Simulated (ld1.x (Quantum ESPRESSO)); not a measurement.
Building the PAW potential for Nd (PBEsol, scalar-relativistic).

- Element: neodymium
- Generator: ld1.x (Quantum ESPRESSO) 7.5
- Type: PAW
- Functional: PBEsol
- Relativity: scalar-relativistic
- Frozen core: [Xe]
- Valence charge: 6
- Reference configuration: 4f4 5d0 6s0 6p0 (charge +2)
- Partial waves: 6s (bound, empty): rcut 2.70, rcutus 2.90 bohr; 6s channel at -0.5 Ry: rcut 2.70, rcutus 2.90 bohr; 6p (bound, empty): rcut 3.30, rcutus 4.26 bohr; 6p channel at 0.05 Ry: rcut 3.30, rcutus 4.26 bohr; 5d (bound, empty): rcut 1.60, rcutus 2.10 bohr; 5d channel at 1.05 Ry: rcut 1.60, rcutus 2.10 bohr; 4f (bound): rcut 0.80, rcutus 1.00 bohr; 4f channel at 4.2 Ry: rcut 0.80, rcutus 1.00 bohr
- Local potential: all-electron potential smoothed inside 2.90 bohr (lloc = -1)
- Core correction: Bessel-smoothed model core inside 0.55 bohr
- Augmentation charge: GAUSS, radius 0.65 bohr

What the tests gave:

- Configuration tests: test run stopped at test 1 of 7 (negative rho)
- Lowest eigenvalue of the overlap operator: -0.02 (s channel); it is negative, so in a basis up to 400 Ry S is not positive definite and the file is unfit for use

The ghost test of this file was not conclusive. Its overlap operator is not positive definite in a basis up to 400 Ry (lowest eigenvalue s -0.02), so the file is unfit for use: the generalised eigenproblem breaks down once the basis is large enough, and its test numbers describe a broken file.

Generation and tests took about 1.2 s on one core of a shared server CPU.
